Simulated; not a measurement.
`C=C[SiH](F)F`, relaxed with RKS PBE0-D4/def2-TZVP from a PBE-D4/def2-SVP geometry. The force threshold is 0.005 eV/Å; the program also tests the step.

Charge 0, multiplicity 1.

Start:

```xyz
9

C     1.182    0.928    0.361
C    -0.096    0.538    0.545
Si   -0.842   -0.818   -0.478
F     0.306   -1.346   -1.513
F    -1.256   -2.080    0.469
H     1.825    0.452   -0.399
H     1.642    1.735    0.959
H    -0.707    1.036    1.320
H    -2.056   -0.446   -1.264
```

(1) How much energy does the relaxation release, and in how many steps? (An estimate is asked.)

(2) Which bonds change most? (Estimate.)

(3) Give the relaxed structure. (Best estimate.)

Results:

(1) Computed: 0.10 eV, in 11 steps, 2 of them rejected.

(2) Computed: Si3–F4 from 1.633 to 1.590 Å; Si3–F5 from 1.632 to 1.589 Å; C1–C2 from 1.349 to 1.331 Å; C1–H7 from 1.104 to 1.086 Å.

(3) The program gave:
```xyz
9

C     1.168    0.939    0.348
C    -0.075    0.507    0.547
Si   -0.825   -0.826   -0.472
F     0.282   -1.390   -1.463
F    -1.295   -2.028    0.456
H     1.803    0.512   -0.422
H     1.606    1.732    0.947
H    -0.670    0.970    1.333
H    -1.994   -0.417   -1.274
```

Wall times of runs on this molecule (9 atoms): PBE0-D4/def2-SVP single point, 1.6 s; PBE0-D4/def2-TZVP relaxation, 66 s; PBE0-D4/def2-TZVP vibrational analysis, 3.5 min. They ran on 2 threads (processor not recorded). The program was a development build.
